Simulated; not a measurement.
All-electron atom: neutral dubnium in [Rn] 5f14 6d2 7s2 7d1 (not the ground configuration).

Calculated with a radial shooting solver on a logarithmic mesh with Libxc functionals: Dirac Kohn-Sham, PBEsol, spin-unpolarised, spherical densities, finite nucleus; open shells are shared between the two j in proportion to 2j + 1; Fermi nuclear charge, rms radius 5.96 fm (estimated from 0.836 A^(1/3) + 0.57 fm).

Energy parts (eV):
| part | energy |
|---|---|
| total | -1080561.66 |
| kinetic | 1444975.20 |
| electron-nucleus | -2902305.98 |
| Hartree | 393307.81 |
| exchange-correlation | -16538.69 |

Orbitals (lengths in bohr, moments of r in powers of bohr):
orbital  occ.  eigenvalue (eV)      <r>      <r^2>       <r^4>  small-component weight
1s1/2       2        -161031.9  0.01107  0.0001760   9.354e-08                1.75e-01
2s1/2       2        -31732.42  0.04548   0.002529  0.00001174                4.24e-02
2p1/2       2        -30814.77  0.03593   0.001674   6.348e-06                4.28e-02
2p3/2       4        -23247.22  0.04810   0.002825  0.00001576                3.38e-02
3s1/2       2        -8340.768   0.1195    0.01653   0.0004186                1.48e-02
3p1/2       2        -7903.131   0.1111    0.01458   0.0003436                1.48e-02
3p3/2       4        -6100.776   0.1328    0.02056   0.0006628                1.22e-02
3d3/2       4        -5413.534   0.1136    0.01516   0.0004049                1.21e-02
3d5/2       6        -5081.684   0.1197    0.01671   0.0004823                1.15e-02
4s1/2       2        -2290.049   0.2571    0.07482    0.008008                5.65e-03
4p1/2       2        -2081.491   0.2532    0.07320    0.007845                5.57e-03
4p3/2       4        -1581.563   0.2938    0.09808     0.01392                4.54e-03
4d3/2       4        -1254.228   0.2862    0.09435     0.01357                4.32e-03
4d5/2       6        -1168.344   0.2975     0.1017     0.01569                4.09e-03
4f5/2       6        -737.0948   0.2782    0.08962     0.01374                3.74e-03
4f7/2       8        -712.5657   0.2835    0.09293     0.01471                3.65e-03
5s1/2       2        -553.0291   0.5161     0.2982      0.1239                2.04e-03
5p1/2       2        -463.6968   0.5283     0.3138      0.1394                1.94e-03
5p3/2       4        -328.2773   0.6119     0.4206      0.2510                1.53e-03
5d3/2       4        -197.8315   0.6598     0.4944      0.3639                1.30e-03
5d5/2       6        -178.1068   0.6873     0.5363      0.4293                1.21e-03
5f5/2       6         -30.9018   0.8877     0.9402       1.690                7.47e-04
5f7/2       8         -27.5639   0.9141      1.000       1.944                7.10e-04
6s1/2       2         -89.1904    1.113      1.384       2.739                5.23e-04
6p1/2       2         -60.7620    1.219      1.668       4.112                4.33e-04
6p3/2       4         -37.9522    1.483      2.476       9.241                2.91e-04
6d3/2     0.8          -8.7619    2.200      5.669       57.80                1.27e-04
6d5/2     1.2          -7.4122    2.365      6.569       78.48                1.08e-04
7s1/2       2         -10.6497    2.908      9.495       135.5                7.28e-05
7d3/2     0.4          -0.7324    10.79      130.8       25720                3.91e-06
7d5/2     0.6          -0.7027    11.09      137.6       28140                3.73e-06

The highest occupied level is 7d5/2 at -0.703 eV. The density falls to 0.001 e/bohr^3 at r = 4.56 bohr.

Cost: the calculation behind this took 0.26 s of wall time on one thread (processor not recorded).
